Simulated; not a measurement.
Exchange energies: the exact (Fock) value of the Kohn-Sham orbitals and density-functional approximations, in hartree. Species: P [Ne] 3s2 3p3; Bh [Rn] 5f14 6d5 7s2; Ga3+ [Ar] 3d10. All-electron calculation, non-relativistic Kohn-Sham, exchange-only B88, spin-polarised, spherical densities, point nucleus. Program: a radial shooting solver on a logarithmic mesh with Libxc functionals. Every spin shell is full or empty, so the densities are truly spherical. Functionals are evaluated on that one density, not self-consistently.

exact: P -22.5888; Bh -553.015; Ga3+ -72.7405
LDA: P -20.767; Bh -534.61; Ga3+ -68.535
revPBE: P -22.570; Bh -551.55; Ga3+ -72.707
RPBE: P -22.605; Bh -551.69; Ga3+ -72.766
OPTX: P -22.597; Bh -565.33; Ga3+ -73.414
WC: P -22.228; Bh -549.97; Ga3+ -72.082
APBE: P -22.735; Bh -554.03; Ga3+ -73.184
SCAN: P -22.656; Bh -552.86; Ga3+ -72.983
r2SCAN: P -22.600; Bh -551.64; Ga3+ -72.807
TASK: P -21.918; Bh -544.04; Ga3+ -70.967

Run times: 3 timed runs behind this took 0.2 to 0.55 s of wall time each, on one thread (processor not recorded).
